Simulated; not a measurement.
Reactions of `BOC(F)Cl`.

Gas-phase electronic energies from the program, PBE0-D4/def2-TZVP geometries. CCSD(T)/CBS is the MP2 limit (def2-TZVPP, def2-QZVPP) plus CCSD(T) − MP2 in def2-TZVPP, frozen cores. This one scheme is used for every species. DFT in def2-TZVPP. One conformer a species, not always the lowest.

| reaction | PBE0-D4 (eV) | CCSD/CBS(def2) (eV) | ωB97M-V (eV) |
| --- | --- | --- | --- |
| `BOC(F)Cl` + `CC[SiH2]C` → `B[SiH](C)CC` + `OC(F)Cl` | 1.50 | 1.58 | 1.62 |
| `BOC(F)Cl` + `N[SiH2]CO` → `BN[SiH2]CO` + `OC(F)Cl` | -0.13 | -0.09 | -0.10 |
| `BOC(F)Cl` + `[SiH3]S` → `BS[SiH3]` + `OC(F)Cl` | 0.25 | 0.36 | 0.34 |
| `BOC(F)Cl` + `C=S` → `FC(Cl)C=S` + `BO` | -0.37 | -0.36 | -0.34 |
| `BOC(F)Cl` + `N[SiH]([SiH3])S` → `BN[SiH]([SiH3])S` + `OC(F)Cl` | -0.26 | -0.18 | -0.23 |
| `BOC(F)Cl` + `CF` → `FCC(F)Cl` + `BO` | -0.34 | -0.37 | -0.35 |
| `BOC(F)Cl` + `CC1CO1` → `BCC1CO1` + `OC(F)Cl` | 1.25 | 1.30 | 1.29 |

Give the CCSD(T)/CBS values in the same order. (Estimate.)

The calculation gave: 1.59, -0.09, 0.33, -0.38, -0.20, -0.37, 1.30 eV.

Largest T1 diagnostic: 0.016, for `C=S`.

Wall times of runs on species here (4 to 16 atoms): PBE0-D4/def2-TZVPP single point (17 runs), 0.55 to 4.5 s each; CCSD(T)/def2-TZVPP single point (17 runs), 1.5 s to 9.3 min each. They ran on 2 to 4 threads of various AMD EPYC, Arm Neoverse and Intel Xeon processors (where recorded). Some hosts were shared with other jobs. The program was a development build.
